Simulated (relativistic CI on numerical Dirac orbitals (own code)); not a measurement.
Inner-shell lines of Sg84+

Method of calculation: Dirac-Coulomb-Breit CI, orbitals from a KLI potential per configuration, model QED (radiative potential, 1s self-energy scaled to tabulated hydrogen-like ionisation energies), unscaled Slater integrals (own radial code, finite nucleus).

Configuration list (outside the closed core 2s2 2p6 3s2 3p6): 1s²3d⁴, 1s3d⁴4p. Levels of other configurations are missing.

The table holds the strongest lines. The upper levels have an inner-shell vacancy. Auger decay, open to those above the ionisation limit, is not computed, and radiative decays to configurations outside the model are missing too. Absolute energies can be off by a few tenths of a per cent, so close lines can change order. LS names give the leading component, which can be well under half, for lower levels too. Brackets number the levels in order of energy.

```csv
λ (Å),Upper,Lower,A (s⁻¹),gA (s⁻¹)
0.0753756,1s3d⁴4p ³I°7 [59],1s²3d⁴ ¹I6 [11],3.07e+15,4.61e+16
0.0753668,1s3d⁴4p ³I°7 [111],1s²3d⁴ ³H6 [22],3.08e+15,4.61e+16
0.0750019,1s3d⁴4p ³G°4 [160],1s²3d⁴ ³F3 [5],6.20e+15,5.58e+16
0.0749964,1s3d⁴4p ⁵F°4 [213],1s²3d⁴ ⁵D3 [9],6.26e+15,5.64e+16
0.0749963,1s3d⁴4p ³G°5 [205],1s²3d⁴ ³H4 [8],4.44e+15,4.89e+16
0.0749958,1s3d⁴4p ³F°4 [275],1s²3d⁴ ³F4 [17],6.13e+15,5.51e+16
0.0749949,1s3d⁴4p ³G°5 [276],1s²3d⁴ ³F4 [17],6.60e+15,7.26e+16
0.0749949,1s3d⁴4p ¹F°3 [287],1s²3d⁴ ¹D2 [18],6.75e+15,4.73e+16
0.0749944,1s3d⁴4p ³H°5 [250],1s²3d⁴ ³G4 [14],6.34e+15,6.97e+16
0.0749944,1s3d⁴4p ¹I°6 [227],1s²3d⁴ ¹I6 [11],4.58e+15,5.96e+16
0.0749943,1s3d⁴4p ³H°6 [221],1s²3d⁴ ³H5 [10],4.71e+15,6.13e+16
0.0749938,1s3d⁴4p ¹K°7 [231],1s²3d⁴ ¹I6 [11],6.19e+15,9.28e+16
0.0749901,1s3d⁴4p ⁵F°4 [306],1s²3d⁴ ⁵D3 [21],6.13e+15,5.52e+16
0.0749897,1s3d⁴4p ⁵F°5 [303],1s²3d⁴ ⁵D4 [20],6.08e+15,6.69e+16
0.0749876,1s3d⁴4p ³F°4 [343],1s²3d⁴ ³D3 [26],5.89e+15,5.30e+16
0.0749871,1s3d⁴4p ³H°6 [324],1s²3d⁴ ³G5 [23],4.00e+15,5.19e+16
0.0749868,1s3d⁴4p ³I°7 [322],1s²3d⁴ ³H6 [22],6.30e+15,9.45e+16
0.0749866,1s3d⁴4p ¹H°5 [366],1s²3d⁴ ¹G4 [28],6.43e+15,7.07e+16
0.0749824,1s3d⁴4p ³G°5 [381],1s²3d⁴ ³F4 [32],7.22e+15,7.94e+16
0.0749803,1s3d⁴4p ³F°4 [384],1s²3d⁴ ³F4 [32],5.45e+15,4.91e+16
```

Run time: the calculation behind this took 1.8 s of wall time on one thread (processor not recorded).
